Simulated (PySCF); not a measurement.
## Exercise with solution: chemical shift, span and skew from a shielding tensor

Al(F)2(Cl)(NH3) (AlClF2H3N), SMILES N.[F][Al]([F])[Cl] (of its parts, which are bonded in the computed structure), neutral, multiplicity 1. Atoms are numbered in the order given.

```xyz
8

Al     0.2652     0.2699     0.0000
F      0.8326     0.9423     1.4224
F      0.8326     0.9423    -1.4224
Cl    -0.0803    -1.8217     0.0000
N     -1.6070     1.0091     0.0000
H     -2.3011     0.2570     0.0000
H     -1.7602     1.5894    -0.8295
H     -1.7602     1.5894     0.8295
```

Geometry optimised at B3LYP-D3(BJ)/def2-SVP.

GIAO shieldings from KT2/pcSseg-1 run with PySCF, non-relativistic, no solvent. The symmetric part of the tensor of F2 has the principal values 284.4, 310.3, 414.7 ppm. The same nucleus in CFCl3 has σ = 127.1 ppm at this level (PySCF, at its B3LYP-D3(BJ)/def2-TZVP geometry). Without spin–orbit terms, shifts of atoms bonded to Cl or Br come out too high.

Question: Work out the isotropic shielding, the ¹⁹F shift against CFCl3, the span and the skew.

Answer: 
σ(iso) = (σ11 + σ22 + σ33)/3 = 336.5 ppm. δ = σ(ref) − σ(iso) = 127.1 − (336.5) = -209.4 ppm.
Span Ω = σ33 − σ11 = 130.3 ppm. Skew κ = 3(σ(iso) − σ22)/Ω = 0.60. Tumbling in solution averages the tensor to δ; in a static solid the shielding alone would spread this spin-1/2 line over Ω.
